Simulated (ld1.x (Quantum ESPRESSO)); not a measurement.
## What the settings do to the TM potential of Ra

Base potential:

radium, norm-conserving Troullier–Martins (Kleinman–Bylander form), made with ld1.x (Quantum ESPRESSO) 7.5 (PBEsol, fully relativistic). Core [Xe] 4f14 5d10, reference 6s2 6p6 6d0.5 7s1.5 7p0. Waves: 6s (bound): rc 1.80 bohr; 6d (bound): rc 4.20 bohr; 6p (bound): rc 2.50 bohr. Local part: the p channel. Core correction: none.

Open shells are filled in proportion to 2j + 1 (rel_dist='average').

Occupied shells without a wave of their own: 7s. They enter only through the test configuration that unscreens the potential.

All-electron outer shells of the reference configuration (PBEsol, scalar-relativistic, ld1.x):

```
shell  level (eV)  outermost node (bohr)  outermost maximum (bohr)
   5p     -159.30                   0.43                      0.77
   5d      -68.92                   0.46                      0.88
   6s      -34.76                   0.86                      1.51
   6p      -16.37                   0.98                      1.84
   7s       -3.21                   2.00                      4.10
   6d       -1.21                   1.22                      3.07
   7p       -0.96                   2.57                      5.81
```

Cutoffs, loose and tight: the cutoffs (Ry, on a coarse ladder) from which the occupation-weighted sum of valence levels, in a spherical-Bessel basis at the reference potential, stays within 10 and 1 mRy of its value at 400 Ry. They do not see the model core or the augmentation charge, which bear on the density cutoff. Test errors are all-electron minus pseudo excitation energies from the reference, over the configurations 6s2 6p6 6d0 7s2 7p0; 6s2 6p6 6d0 7s1 7p0; 6s2 6p6 6d0 7s0 7p0; 6s2 6p6 6d0 7s0 7p1; 6s2 6p6 6d0 7s0 7p2; 6s2 6p6 6d1 7s1 7p0; 6s2 6p6 6d0 7s1 7p1. A dash means not determined; rows that change the core or the reference have their own tests. The largest error is taken over the tests solved by every variant that gives reliable tests at all: 6s2 6p6 6d0 7s0 7p0; 6s2 6p6 6d0 7s1 7p0; 6s2 6p6 6d0 7s2 7p0; 6s2 6p6 6d1 7s1 7p0.

A true bound ghost makes a file unfit for plane-wave use even where its test errors are small: the radial tests pick states by their node count and pass the ghost by. Where a test does run into it, the solver fails or the error is huge.

Cutoffs are not given where the Bessel-basis levels miss the radial ones by over 6 mRy, ghosts where they miss by over 20 mRy; a channel whose overlap is not positive is not tested.

On the changes marked as counting shells twice: ld1.x takes every shell without a wave as core, so the model core holds the marked electrons as well and exchange and correlation see them twice. This cancels in the reference configuration, but the file is broken for other ones, and its errors say nothing about a proper core correction.

```csv
change,outcome,"cutoff, loose","cutoff, tight",bound ghosts,largest test error (meV)
base,"generated, misses its reference levels by 4.02 eV",–,–,not determined,-707
wave 6d (bound): rc 4.20 bohr becomes 6d (bound): rc 4.86 bohr,"generated, misses its reference levels by 4.02 eV",–,–,not determined,-703
type TM semilocal; scalar-relativistic; local potential the d channel,"generated, misses its reference levels by 3.21 eV",–,–,not determined,"no test is counted, since the test run did not reproduce the reference configuration"
core correction a·sin(br)/r model core inside 1.42 bohr (7s counted twice),"generated, misses its reference levels by 4.02 eV",–,–,not determined,-1223
scalar-relativistic,"generated, misses its reference levels by 0.22 eV",40 Ry,70 Ry,none,-654
"core [Rn], valence charge 2; reference 6d0 7s2 7p0; waves now 7s (bound): rc 3.80 bohr; 7p (bound): rc 4.00 bohr; 6d (bound): rc 3.50 bohr; local potential the d channel; core correction Bessel-smoothed model core inside 2.70 bohr",generated,6 Ry,6 Ry,s,-25 over the solved tests; 4 of 7 tests not solved or not reliable
reference 6s2 6p6 6d0 7s2 7p0,"generated, misses its reference levels by 4.04 eV",–,–,not determined,-938 over the solved tests; 2 of 7 tests not solved or not reliable
"all radii scaled by about 0.97 (s 1.74, p 2.42, d 4.06 bohr)","generated, misses its reference levels by 4.03 eV",–,–,not determined,-440
```

Timing: 8 timed runs behind this took 4.4 to 12 s of wall time each (median 8.2 s), on one thread (processor not recorded).
